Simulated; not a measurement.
Energy profile

The step: CH₃ClMg ([CH3][Mg][Cl]) + NH₃ → MgNH₂Cl ([NH2][Mg][Cl]) + CH₄ (still joined by a long Mg–C bond); bonds formed: C2–H4; dative contacts that become bonds: Mg1–N5; bonds broken: H4–N5; bonds weakened to dative contacts: Mg1–C2 (atoms numbered as in the saddle structure below).

```
10
angstrom
Mg -0.3546 -0.8205 -0.8594
C 0.1038 -0.2664 1.2606
Cl -1.0127 -2.7470 -1.6807
H 0.2050 0.6429 0.1488
N 0.1515 1.0997 -1.1109
H -0.8735 -0.5660 1.6621
H 0.4712 0.5132 1.9323
H 0.7868 -1.1162 1.4000
H 1.0372 1.4125 -1.4906
H -0.5148 1.8478 -1.2621
```

Electronic energies by CCSD(T) at an estimated basis limit (MP2 extrapolated from triple and quadruple zeta, plus CCSD(T) − MP2 in triple zeta), on PBE0-D4/def2-TZVP structures; CH6ClMgN, closed shell; no counterpoise correction. Program: an electronic-structure code. Basis: def2-TZVPP and def2-QZVPP. Cores are frozen in the correlated methods. The outer core shell of Li, Na, Mg and K is correlated. The def2 sets are not built for correlating such inner shells, so the correlated values are less sure here. Extrapolation: Hartree–Fock as exp(−7.88 √X), correlation as X^−2.97.

Problem. Give the profile in kcal/mol, counted from the separated reactants. (Judge from chemistry; the value comes from the calculation.)

Solution. The calculation gives:
```csv
point,kcal/mol
"separated: CH3ClMg (linked as [CH3][Mg][Cl]; Mg1, C2, Cl3, H6, H7, H8; singlet) + NH3 (H4, N5, H9, H10; singlet)",0.00
start structure,-23.36
saddle,4.43
end structure,-21.83
"separated: MgNH2Cl (linked as [NH2][Mg][Cl]; Mg1, Cl3, N5, H9, H10; singlet) + CH4 (C2, H4, H6, H7, H8; singlet)",-16.42
```

No T1 diagnostic of these runs exceeds 0.010. The start structure is not quite a true minimum (one mode of 54i cm⁻¹).

For scale, one of the runs: CCSD(T)/def2-TZVPP, 220 basis functions, launched by `dft run in.yaml --threads 4 --pin off --events-out ev --progress --plain --max-ram 9574MiB`. Time: 110 s of wall clock on 4 CPU threads of an Arm Neoverse V1; the host was shared. Peak host memory: 3.6 GiB.
